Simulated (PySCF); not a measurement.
The aim was a calculation of C$_{2}$H$_{8}$GeO$_{2}$ (SMILES CC[O][GeH2][OH]), singlet, at a GFN2-xTB geometry with CASSCF(6,8)/STO-3G (PySCF).

Here is a job for PySCF.
```python
from pyscf import gto, scf, mcscf
import numpy

mol = gto.M(
    atom='''
Ge    0.87052769    0.17284907    0.57224866
O     1.72842998   -0.11024207   -0.91337621
O    -0.82476019   -0.17550013    0.33332208
C    -1.69214564    0.34356255   -0.65717215
C    -2.75849094   -0.69386759   -0.97636738
H     1.19536936    1.60990442    0.84061191
H     1.18921694   -0.81997506    1.64295204
H     1.58662309   -0.94615467   -1.35487562
H    -1.13692782    0.60088647   -1.56830552
H    -2.16376318    1.25751702   -0.27749440
H    -3.45457904   -0.29666815   -1.71042356
H    -2.29748070   -1.59572961   -1.37163629
H    -3.30088361   -0.95318301   -0.07111537
''',
    basis='sto-3g',
    verbose=4,
)

mf = scf.RHF(mol)
mf.kernel()
mc = mcscf.CASSCF(mf, 8, 7)
mc.fix_spin_(ss=0.0)
mc.kernel()
occ = numpy.linalg.eigvalsh(mc.fcisolver.make_rdm1(mc.ci, mc.ncas, mc.nelecas))[::-1]
ss = mc.fcisolver.spin_square(mc.ci, mc.ncas, mc.nelecas)[0]
print('natural occupations', occ.round(4), ' <S^2>', round(ss, 4))
```

The log (banner, timings and long lists left out):

```
******** <class 'pyscf.scf.hf.RHF'> ********
method = RHF
initial guess = minao
damping factor = 0
level_shift factor = 0
DIIS = <class 'pyscf.scf.diis.CDIIS'>
diis_start_cycle = 1
diis_space = 8
diis_damp = 0
SCF conv_tol = 1e-09
SCF conv_tol_grad = None
SCF max_cycles = 50
direct_scf = True
direct_scf_tol = 1e-13
Set gradient conv threshold to 3.16228e-05
Initial guess from minao.
init E= -2276.77089380782
  HOMO = -0.445311406279149  LUMO = -0.0204000721201938  gap/eV = 11.56243
cycle= 1 E= -2278.77888655212  delta_E= -2.01  |g|= 0.645  |ddm|= 4.14
  HOMO = -0.16012278025327  LUMO = 0.488442761850374  gap/eV = 17.64837
cycle= 2 E= -2278.92965853698  delta_E= -0.151  |g|= 0.148  |ddm|=  1.1
  HOMO = -0.309954535188219  LUMO = 0.438421233225629  gap/eV = 20.36434
cycle= 3 E= -2278.93764006773  delta_E= -0.00798  |g|= 0.0346  |ddm|= 0.247
  HOMO = -0.305492466394645  LUMO = 0.435476205944345  gap/eV = 20.16278
cycle= 4 E= -2278.93825434818  delta_E= -0.000614  |g|= 0.00806  |ddm|= 0.0669
  HOMO = -0.308626652185414  LUMO = 0.433952577117205  gap/eV = 20.20661
cycle= 5 E= -2278.93829466368  delta_E= -4.03e-05  |g|= 0.00209  |ddm|= 0.0205
  HOMO = -0.308469989365893  LUMO = 0.434259012534671  gap/eV = 20.21069
cycle= 6 E= -2278.93829709091  delta_E= -2.43e-06  |g|= 0.000539  |ddm|= 0.00437
  HOMO = -0.308603832892926  LUMO = 0.434182165088523  gap/eV = 20.21224
cycle= 7 E= -2278.93829732733  delta_E= -2.36e-07  |g|= 8.21e-05  |ddm|= 0.0018
  HOMO = -0.308588637135476  LUMO = 0.434186950979657  gap/eV = 20.21195
cycle= 8 E= -2278.9382973327  delta_E= -5.37e-09  |g|= 2.03e-05  |ddm|= 0.000255
  HOMO = -0.308593511578067  LUMO = 0.434184931703441  gap/eV = 20.21203
cycle= 9 E= -2278.93829733302  delta_E= -3.15e-10  |g|= 4.42e-06  |ddm|= 6.19e-05
  HOMO = -0.308592418105736  LUMO = 0.434185904113781  gap/eV = 20.21203
Extra cycle  E= -2278.93829733303  delta_E= -1.86e-11  |g|= 1.84e-06  |ddm|= 9.71e-06
converged SCF energy = -2278.93829733303
Traceback (most recent call last):
  File "input.py", line 28, in <module>
  File "site-packages/pyscf/mcscf/mc1step.py", line 870, in kernel
  File "site-packages/pyscf/mcscf/casci.py", line 875, in check_sanity
  File "site-packages/pyscf/mcscf/casci.py", line 825, in ncore
AssertionError
```

Diagnose this run.

The active electrons leave an odd number for the core. The run stops with an error: `AssertionError`. Mend: 6 active electrons.
```diff
 mf.kernel()
-mc = mcscf.CASSCF(mf, 8, 7)
+mc = mcscf.CASSCF(mf, 8, 6)
 mc.fix_spin_(ss=0.0)
```
The mended run converges to -2278.98121 Eh.
